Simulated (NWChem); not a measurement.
System: GaH3OF2; SMILES of its parts O.[GaH]([F])[F]

Here is an NWChem input.

```
start job
memory heap 200 mb stack 900 mb global 1100 mb
geometry units angstroms noautosym nocenter noautoz
  Ga    -0.290103     0.000404    -0.336989
  H     -0.776962     0.001204    -1.810758
  F     -0.309166    -1.460693     0.678779
  F     -0.304354     1.461563     0.678770
  O      1.821578    -0.003104    -0.097613
  H      1.861230    -0.782432     0.492736
  H      1.863845     0.776031     0.492735
end
basis spherical
  * library 6-31g*
end
dft
  xc b3lyp
  iterations 150
end
property
  response 1 0.0773
end
task dft property
```

NWChem printed, in part:

```
             Northwest Computational Chemistry Package (NWChem) 7.3.0
             --------------------------------------------------------

                             Geometry "geometry" -> ""
                             -------------------------

 Output coordinates in angstroms (scale by  1.889725989 to convert to a.u.)

  No.       Tag          Charge          X              Y              Z
 ---- ---------------- ---------- -------------- -------------- --------------
    1 Ga                  31.0000    -0.29010300     0.00040400    -0.33698900
    2 H                    1.0000    -0.77696200     0.00120400    -1.81075800
    3 F                    9.0000    -0.30916600    -1.46069300     0.67877900
    4 F                    9.0000    -0.30435400     1.46156300     0.67877000
    5 O                    8.0000     1.82157800    -0.00310400    -0.09761300
    6 H                    1.0000     1.86123000    -0.78243200     0.49273600
    7 H                    1.0000     1.86384500     0.77603100     0.49273500

 Effective nuclear repulsion energy (a.u.)     315.7836347972

                              NWChem Property Module
                              ----------------------

                                 NWChem DFT Module
                                 -----------------

 Summary of "ao basis" -> "ao basis" (spherical)
 ------------------------------------------------------------------------------
       Tag                 Description            Shells   Functions and Types
 ---------------- ------------------------------  ------  ---------------------
 Ga                          6-31g*                 12       32   5s4p3d
 H                           6-31g*                  2        2   2s
 F                           6-31g*                  6       14   3s2p1d
 O                           6-31g*                  6       14   3s2p1d

            General Information
            -------------------
          SCF calculation type: DFT
          Wavefunction type:  closed shell.
          No. of atoms     :     7
          No. of electrons :    60
           Alpha electrons :    30
            Beta electrons :    30
          Charge           :     0
          Spin multiplicity:     1
          Use of symmetry is: off; symmetry adaption is: off
          Maximum number of iterations: 150
          AO basis - number of functions:    80
                     number of shells:    36
          Convergence on energy requested:  1.00D-06
          Convergence on density requested:  1.00D-05
          Convergence on gradient requested:  5.00D-04

              XC Information
              --------------
                         B3LYP Method XC Potential
                     Hartree-Fock (Exact) Exchange  0.200
                        Slater Exchange Functional  0.800 local
                    Becke 1988 Exchange Functional  0.720 non-local
              Lee-Yang-Parr Correlation Functional  0.810
                  VWN I RPA Correlation Functional  0.190 local

             Grid Information
             ----------------
          Grid used for XC integration:  medium
          Radial quadrature: Mura-Knowles
          Angular quadrature: Lebedev.
          Tag              B.-S. Rad. Rad. Pts. Rad. Cut. Ang. Pts.
          ---              ---------- --------- --------- ---------
          Ga                  1.30      112           8.0       590
          H                   0.35       45          10.0       434
          F                   0.50       49           8.0       434
          O                   0.60       49           8.0       434
          Grid pruning is: on
          Number of quadrature shells:   394
          Spatial weights used:  Erf1

      Superposition of Atomic Density Guess
      -------------------------------------

 Sum of atomic energies:       -2197.93911221

      Non-variational initial energy
      ------------------------------

 Total energy =   -2198.290933
 1-e energy   =   -3696.501723
 2-e energy   =    1182.427155
 HOMO         =      -0.445808
 LUMO         =       0.007651

   convergence    iter        energy       DeltaE   RMS-Dens  Diis-err
 ---------------- ----- ----------------- --------- --------- ---------
 d= 0,ls=0.0,diis     1  -2201.2882721469 -2.52D+03  2.37D-02  1.14D+00
 d= 0,ls=0.0,diis     2  -2201.1116017003  1.77D-01  1.33D-02  3.59D+00
 d= 0,ls=0.0,diis     3  -2201.4181340509 -3.07D-01  1.38D-03  3.44D-02
 d= 0,ls=0.0,diis     4  -2201.4193374223 -1.20D-03  7.13D-04  1.61D-02
 d= 0,ls=0.0,diis     5  -2201.4204790597 -1.14D-03  1.42D-04  4.89D-04
  Resetting Diis
 d= 0,ls=0.0,diis     6  -2201.4205206363 -4.16D-05  3.34D-05  5.94D-05
 d= 0,ls=0.0,diis     7  -2201.4205240296 -3.39D-06  5.17D-06  1.46D-07
 d= 0,ls=0.0,diis     8  -2201.4205240236  6.04D-09  2.90D-06  2.44D-07

         Total DFT energy =    -2201.420524023582
      One electron energy =    -3698.325625536176
           Coulomb energy =     1286.963108759158
    Exchange-Corr. energy =     -105.841642043771
 Nuclear repulsion energy =      315.783634797207

 Numeric. integr. density =       60.000015615405

                       DFT Final Molecular Orbital Analysis
                       ------------------------------------

[...]

 DFT Linear Response polarizability / au
 Frequency  =       0.0773000 / au
 Wavelength =     589.4353558 / nm
              X              Y              Z
 -----------------------------------------------
 X      28.6571153     -0.0010588      3.3995550
 Y      -0.0010588     28.0948922     -0.0057737
 Z       3.3995447     -0.0057737     29.3412504
 -----------------------------------------------
 Eigenvalues =      25.5824577     28.0948902     32.4159100
 Isotropic   =      28.6977526
 Anisotropic =       5.9866350
 -----------------------------------------------

 Magnetic Dipole Response Matrix (nonzero elements):
```

Level: B3LYP/6-31G* (spherical d). Geometry: optimised at B3LYP/6-31G* (spherical d).
